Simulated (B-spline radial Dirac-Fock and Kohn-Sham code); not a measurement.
Compton profile of Ac⁵¹⁺

System: actinium as Ac⁵¹⁺ in the configuration 1s2 2s2 2p6 3s2 3p6 3d10 4s2 4p6 4d2.

Input file task.json (cfg lists n, l and occupation; rrms is the nuclear radius in fm):

```json
{"items": [{
  "Z": 89,
  "q": 51,
  "cfg": [[1, 0, 2], [2, 0, 2], [2, 1, 6], [3, 0, 2], [3, 1, 6], [3, 2, 10], [4, 0, 2], [4, 1, 6], [4, 2, 2]],
  "A": 227,
  "rrms": 5.6697,
  "do": ["scatter"],
  "s": [0.0, 0.08, 0.09, 0.11, 0.14, 0.17, 0.2, 0.25, 0.3, 0.37, 0.45, 0.54, 0.66, 0.81, 0.98, 1.19, 1.45, 1.77, 2.15, 2.61, 3.18, 3.87, 4.71],
  "pz": [0, 0.1, 0.2, 0.3, 0.4, 0.5, 0.6, 0.8, 1.0, 1.2, 1.4, 1.6, 1.8, 2.0, 2.5, 3.0, 4.0, 5.0, 7.0, 10.0, 15.0, 20.0, 30.0, 40.0, 60.0, 100.0],
  "hv_scatter": [5000, 8047.8, 10000, 17479.3, 20000, 30000, 100000, 1000000]
}]}
```

Command: `python xray_run.py task.json out`

These are calculated numbers from a radial atomic solver; the model is the impulse approximation on Dirac-Fock orbitals of the configuration average with a finite nucleus. pz is in atomic units of momentum; subshell profiles are per electron, for a selection of subshells; open shells are spread over both j values by their weights.

```tsv
pz	J total	J 2p3/2	J 4s1/2	J 4d5/2
0	1.485	0.0158	0.104	0.0523
0.5	1.481	0.0158	0.103	0.0523
0.6	1.479	0.0158	0.102	0.0523
0.8	1.475	0.0158	0.100	0.0523
1	1.469	0.0158	0.0978	0.0523
1.2	1.463	0.0158	0.0951	0.0523
1.4	1.454	0.0158	0.0920	0.0523
1.6	1.445	0.0158	0.0886	0.0523
1.8	1.434	0.0158	0.0849	0.0522
2	1.422	0.0158	0.0810	0.0522
2.5	1.387	0.0158	0.0705	0.0521
3	1.344	0.0158	0.0596	0.0519
4	1.239	0.0158	0.0397	0.0507
5	1.119	0.0158	0.0254	0.0479
7	0.8860	0.0157	0.0144	0.0363
10	0.6477	0.0154	0.0131	0.0152
15	0.4166	0.0142	0.00416	0.00342
20	0.2577	0.0121	0.00155	0.00310
30	0.1096	0.00730	0.000966	0.00117
40	0.05435	0.00373	0.000223	0.000288
60	0.01814	0.000857	4.75e-05	2.03e-05
100	0.004191	6.28e-05	2.64e-05	< 1e-6
```

J(0) = 1.485. The 4p3/2 subshell gives the largest part, 19 %.

Mean momentum ⟨p⟩ by subshell (a.u.): 1s1/2 105, 2s1/2 37.2, 2p1/2 48.5, 2p3/2 39.8, 3s1/2 18.9, 3p1/2 22.5, 3p3/2 20.0, 3d3/2 23.8, 3d5/2 23.0, 4s1/2 11.5, 4p1/2 12.9, 4p3/2 11.9, 4d3/2 13.5, 4d5/2 13.2.
